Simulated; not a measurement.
Results of a calculation; reference values are marked as such.
Neutral moscovium inside a hard spherical wall (all orbitals vanish at R), configuration held at [Rn] 5f14 6d10 7s2 7p3 and not refilled when levels cross. Level of theory: scalar-relativistic Kohn-Sham, r2SCAN, spin-polarised, spherical densities, finite nucleus; open shells are filled with parallel spins first (spin-orbit coupling, left out, can overturn this in heavy ions); meta-GGA in the generalised Kohn-Sham scheme; Fermi nuclear charge, rms radius 6.1 fm (estimated from 0.836 A^(1/3) + 0.57 fm) (a radial shooting solver on a logarithmic mesh with Libxc functionals). Eigenvalues in eV for spin up, with the zero of energy where the potential of the charges vanishes at infinity; a dash marks a level that is unbound or too diffuse for the functional's potential to be trusted. A positive occupied level is held by the wall or, in an anion where self-interaction has pushed it up, behind a barrier. The pressure on the wall is -dE/dV.

| R (bohr) | E (hartree) | kinetic (hartree) | e(6p) | e(6d) | e(7s) | e(7p) | e(7d, empty) | e(6f, empty) | pressure (GPa) |
|---|---|---|---|---|---|---|---|---|---|
| free | -50433.2695 | 68448.973 | -87.509 | -22.241 | -19.475 | -5.137 | - | - | 0 |
| 15 | -50433.2695 | 68448.973 | -87.509 | -22.241 | -19.475 | -5.137 | 1.285 | 2.621 | < 0.0001 |
| 12 | -50433.2695 | 68448.973 | -87.505 | -22.236 | -19.471 | -5.134 | 1.719 | 3.885 | 0.000773 |
| 10 | -50433.2691 | 68448.978 | -87.473 | -22.205 | -19.443 | -5.109 | 2.249 | 5.264 | 0.0130 |
| 6 | -50433.2145 | 68449.316 | -86.068 | -20.864 | -18.313 | -3.794 | 7.111 | 11.234 | 4.31 |
| 4 | -50432.5500 | 68452.644 | -80.097 | -15.451 | -13.382 | 4.419 | 24.942 | 23.040 | 154 |
| 3.5 | -50431.7260 | 68456.591 | -75.605 | -11.396 | -8.983 | 11.937 | 38.581 | 30.485 | 476 |
| 3 | -50429.6482 | 68466.088 | -67.420 | -3.671 | 0.479 | 27.545 | 64.059 | 43.534 | 1710 |
| 2.5 | -50423.7369 | 68491.312 | -51.733 | 12.726 | 23.502 | 63.647 | 116.32 | 69.386 | 7380 |
| 2 | -50404.0838 | 68568.186 | -18.211 | 53.230 | 89.238 | 158.29 | 237.75 | 129.44 | 41200 |

Cost: 10 timed runs behind this took 0.37 to 0.44 s of wall time each (median 0.4 s), on one thread (processor not recorded).
